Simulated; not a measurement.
Species: C₂H₇BO, SMILES `CBOC` (C–B–O–C torsion 180°) (charge 0, multiplicity 1).

Problem. Give a relaxed geometry from PBE0-D4/def2-TZVP.

Solution. Several could match; the one computed here: the end point of this relaxation, one of several conformers (outside a Z-matrix the atoms follow the SMILES, hydrogens last).
Z-matrix (Å, degrees):
```
B
O 1 1.3477
C 2 1.4109 1 122.28
H 3 1.0922 2 109.03 1 120.96
H 3 1.0922 4 108.60 2 -118.70
H 3 1.0938 4 109.38 5 -119.30
H 1 1.2081 2 118.36 3 -0.02
C 1 1.5603 7 122.03 2 -179.96
H 8 1.0914 1 113.38 7 -179.61
H 8 1.0957 9 108.74 1 -122.97
H 8 1.0958 9 108.69 10 -114.22
```
